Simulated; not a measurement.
The seaborgium ion Sg+, configuration [Rn] 5f14 6d3 7s1.75 7p0.25 (fractional occupations, a model configuration).

All-electron calculation, non-relativistic Kohn-Sham, BLYP, spin-polarised, spherical densities, point nucleus; open shells are filled with parallel spins first (spin-orbit coupling, left out, can overturn this in heavy ions); relativity is left out, which matters for an element this heavy. Program: a radial shooting solver on a logarithmic mesh with Libxc functionals.

Energy parts (eV):
| part | energy |
|---|---|
| total | -977716.58 |
| kinetic | 977576.78 |
| electron-nucleus | -2318392.76 |
| Hartree | 378078.22 |
| exchange-correlation | -14978.83 |

Orbitals (lengths in bohr, moments of r in powers of bohr):
orbital  occ.  eigenvalue (eV)       <r^4>
1s up       1        -134834.0   1.850e-07
1s down     1        -134834.0   1.850e-07
2s up       1        -24075.00  0.00002829
2s down     1        -24074.90  0.00002829
2p up       3        -23404.70  0.00001739
2p down     3        -23404.62  0.00001739
3s up       1        -6362.908   0.0008705
3s down     1        -6362.874   0.0008705
3p up       3        -6024.236   0.0007441
3p down     3        -6024.205   0.0007441
3d up       5        -5390.868   0.0004607
3d down     5        -5390.813   0.0004607
4s up       1        -1735.817     0.01518
4s down     1        -1735.763     0.01518
4p up       3        -1571.532     0.01514
4p down     3        -1571.472     0.01514
4d up       5        -1263.012     0.01461
4d down     5        -1262.939     0.01461
4f up       7        -829.3721     0.01235
4f down     7        -829.3034     0.01235
5s up       1        -403.3707      0.2308
5s down     1        -403.2348      0.2307
5p up       3        -333.8445      0.2653
5p down     3        -333.7103      0.2651
5d up       5        -208.7495      0.3746
5d down     5        -208.6023      0.3735
5f up       7         -54.2994       1.091
5f down     7         -53.9852       1.063
6s up       1         -66.5276       5.566
6s down     1         -65.2443       5.474
6p up       3         -45.9033       8.643
6p down     3         -44.4302       8.547
6d up       3         -15.7039       36.70
6d down     0         -14.0841       40.56
7s up       1         -11.2990       233.0
7s down  0.75         -10.4617       265.9
7p up    0.25          -7.3217       516.2
7p down     0          -6.7750       609.3

The highest occupied level is 7p up at -7.322 eV. The configuration is held as typed, so some empty levels lie below it. Virial ratio -V/T = 2.00014.

Time and hardware: the run behind this took 0.4 s (wall time) on one thread (processor not recorded).
